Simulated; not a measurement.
Reactions of `[NH2][In]([NH2])[OH]`.

Computed with an electronic-structure code on PBE0-D4/def2-TZVP structures; ΔE is electronic, products minus reactants. CCSD(T)/CBS is the MP2 limit (def2-TZVPP, def2-QZVPP) plus CCSD(T) − MP2 in def2-TZVPP, frozen cores. This one scheme is used for every species. Elements past krypton have def2 core potentials. For Br, Ge, In, Mg outer-core shells are correlated without core-valence functions, which leaves a few kJ/mol of doubt a bond. Scalar relativity is left out up to krypton. One conformer a species, not always the lowest.

| reaction | CCSD/CBS(def2) (eV) | MP2/CBS(def2) (eV) | CCSD(T)/CBS(def2) (eV) |
| --- | --- | --- | --- |
| `[NH2][In]([NH2])[OH]` + `[SiH3]S[SiH2]S` → `[NH2][In]([OH])[SH]` + `N[SiH2]S[SiH3]` | -0.84 | -0.80 | -0.81 |
| `[NH2][In]([NH2])[OH]` + `CC(C)(C)C(=O)O` → `[NH2][In]([OH])[C](=O)O` + tert-butylamine | 0.76 | 0.80 | 0.75 |
| `[NH2][In]([NH2])[OH]` + `[Cl][Al]([Cl])[Br]` → `[NH2][In]([OH])[Br]` + `[NH2][Al]([Cl])[Cl]` | -0.79 | -0.74 | -0.76 |
| `[NH2][In]([NH2])[OH]` + `C[S][GeH2][Cl]` → `[NH2][In]([NH2])[Cl]` + `C[S][GeH2][OH]` | -0.48 | -0.44 | -0.46 |
| `[NH2][In]([NH2])[OH]` + `N[Si]Cl` → `[NH2][In]([NH2])[NH2]` + `O[Si]Cl` | -0.10 | -0.09 | -0.09 |
| `[NH2][In]([NH2])[OH]` + `C[O][MgH]` → `C[O][In]([NH2])[NH2]` + `[OH][MgH]` | 0.04 | 0.03 | 0.04 |

Largest T1 diagnostic: 0.017, for `[NH2][In]([OH])[C](=O)O`.

Wall times of runs on species here: PBE0-D4/def2-TZVP vibrational analysis (15 runs), 4.2 s to 7.2 min each. They ran on 2 to 4 threads of various AMD EPYC, Arm Neoverse and Intel Xeon processors (where recorded), plus one NVIDIA H100 GPU for 2 of the runs. Some shared hosts and GPUs; development build.
